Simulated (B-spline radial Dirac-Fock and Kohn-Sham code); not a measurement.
**Magnetic form factor of the 3d shell of Bk⁷⁷⁺**

System: the Bk⁷⁷⁺ ion, configuration [Ar] 3d2.

Method: Dirac-Fock orbitals of the configuration average with a finite nucleus. Computed with a radial finite-basis atomic code. ⟨j_K⟩ is the integral of the 3d radial density with the spherical Bessel function j_K(4πsr), s = sin θ/λ.

```tsv
s (Å⁻¹)	⟨j0⟩	⟨j2⟩	⟨j4⟩
0	1.0000	0.0000	0.0000
0.05	0.9997	0.0001	0.0000
0.1	0.9988	0.0005	0.0000
0.15	0.9973	0.0011	0.0000
0.2	0.9951	0.0019	0.0000
0.25	0.9924	0.0030	0.0000
0.3	0.9891	0.0043	0.0000
0.35	0.9852	0.0059	0.0000
0.4	0.9807	0.0077	0.0000
0.45	0.9757	0.0097	0.0000
0.5	0.9700	0.0119	0.0001
0.6	0.9571	0.0170	0.0001
0.7	0.9421	0.0229	0.0002
0.8	0.9251	0.0295	0.0004
0.9	0.9061	0.0368	0.0006
1	0.8854	0.0447	0.0009
1.1	0.8630	0.0531	0.0012
1.2	0.8392	0.0619	0.0017
1.4	0.7876	0.0807	0.0031
1.6	0.7320	0.1002	0.0050
```

Radial moments of the shell: ⟨r²⟩ = 0.01651, ⟨r⁴⟩ = 0.0004540, ⟨r⁶⟩ = 1.872e-05 in powers of bohr.
